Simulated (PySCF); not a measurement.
## Ionisation energy of Po+ by level of theory

Po+ [Xe] 4f14 5d10 6s2 6p3 (4S) → Po(2+) [Xe] 4f14 5d10 6s2 6p2 (3P), as a difference of total energies. Calculation: PySCF 2.14, in aug-cc-pVDZ-PP with ECP60MDF (5s4p3d, 32 functions); scalar relativity through the core potential. Correlated levels: valence: 5s2 5p6 5d10 frozen. The calculations carry no spin-orbit coupling.

```
           method  ionisation energy (eV)
              UHF                  17.470
    MP2 (valence)                  17.719
SCS-MP2 (valence)                  17.631
   CCSD (valence)                  17.713
CCSD(T) (valence)                  17.718
  CCSDT (valence)                  17.718
```

How much does correlation contribute at CCSD(T) (valence)?

17.718 − (17.470) = 0.248 eV, measured against UHF.

Spin-orbit coupling is strong in these open shells (close to jj coupling). The scalar numbers leave it out and a first-order estimate fails, so it can dominate the gap to the real levels.

Errors of the correlated levels include the incompleteness of this basis and the frozen core.

For comparison: 19.3 ± 1.7 eV (semi-empirical (NIST evaluation); NIST Atomic Spectra Database, ionization energies).
